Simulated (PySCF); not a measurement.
Intended: H2S, charge +1, doublet, at a GFN2-xTB geometry (a state made from the parent by changing its charge; the spin is typed, not shown lowest), M06L/def2-TZVP (PySCF).

The PySCF input:
```python
from pyscf import gto, scf, dft

mol = gto.Mole()
mol.atom = '''
S 
H  1 1.363841
H  1 1.363841 2 93.404178
'''
mol.basis = 'def2-tzvp'
mol.charge = 1
mol.spin = 1
mol.verbose = 3
mol.build()

mf = dft.UKS(mol)
mf.xc = 'm06l'
mf.grids.level = 0
mf.kernel()
```

What the program printed (banner, timings and long lists left out):

```
converged SCF energy = -399.061473090833  <S^2> = 0.75564843  2S+1 = 2.0056405
```

Task: Find the mistake and give the fix.

Result: grids.level = 0 is too coarse. The run ends without an error, but with the wrong result: -399.06147 Eh against -399.01800 Eh for the correct input (-27.28 kcal/mol). Signs: electrons on the grid 17.002 in place of 17.000. Mend: leave the default.
```diff
 mf.xc = 'm06l'
-mf.grids.level = 0
 mf.kernel()
```
